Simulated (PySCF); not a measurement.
Vertical excitations of a molecule C3H4O3 from PySCF 2.14.0 with TDA-ωB97X/def2-SVPD, as energy in eV (oscillator strength): 3.95 (0.000), 6.03 (0.000), 7.51 (0.030), 7.94 (0.003), 8.00 (0.000), 8.03 (0.029), 8.28 (0.026), 8.51 (0.070), 8.99 (0.000), 9.16 (0.036). Lowest triplet (TDA): 3.35 eV. Geometry optimised at r2SCAN-D4/def2-SVP. One conformer was computed; it need not be the lowest.

Which molecule gave these data?
A. O=C1OCCO1
B. O=CC1OCO1
C. CC1OC(=O)O1

B, O=CC1OCO1
